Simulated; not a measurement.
Valence configurations of Fm+ (all share [Rn]). All-electron calculation, scalar-relativistic Kohn-Sham, r2SCAN, spin-polarised, spherical densities, finite nucleus; open shells are filled with parallel spins first (spin-orbit coupling, left out, can overturn this in heavy ions); meta-GGA in the generalised Kohn-Sham scheme; Fermi nuclear charge, rms radius 5.89 fm (estimated from 0.836 A^(1/3) + 0.57 fm). Program: a radial shooting solver on a logarithmic mesh with Libxc functionals. Energies are relative to 5f12 7s1; eigenvalues in eV for spin up.

| valence | E (eV) | moment (Bohr magnetons) | e(5f) | e(6d) | e(7p) | e(7s) |
|---|---|---|---|---|---|---|
| 5f12.5 7s0.5 | -0.142 | 2 | -9.600 | - | - | -8.794 |
| 5f12 7s1 | 0.000 | 3 | -12.559 | - | - | -10.033 |
| 5f11.5 7s1.5 | 1.675 | 3 | -15.798 | - | - | -10.651 |
| 5f12 6d0.5 7s0.5 | 1.775 | 3 | -12.073 | -6.107 | - | -9.513 |
| 5f11.5 7s1 7p0.5 | 3.477 | 4 | -16.576 | - | -6.375 | -11.441 |
| 5f11 7s2 | 4.100 | 3 | -19.116 | - | - | -11.198 |
| 5f11 7s1.5 7p0.5 | 6.448 | 4 | -19.965 | - | -6.685 | -12.048 |
| 5f11 7s1 7p1 | 8.230 | 5 | -20.671 | - | -7.279 | -12.742 |
| 5f10 7s1 7p2 | 21.966 | 7 | -29.066 | - | -8.817 | -15.188 |
| 5f9 7s1 7p3 | 41.649 | 9 | -37.708 | - | -10.229 | -17.486 |

NIST lists [Rn] 5f12 7s1 as the ground configuration; this level of theory puts 5f12.5 7s0.5 lower, by 0.142 eV. The energies are those of spherical high-spin densities, not of single terms.

Cost: 10 timed runs behind this took 0.42 to 0.46 s of wall time each (median 0.44 s), on one thread (processor not recorded).
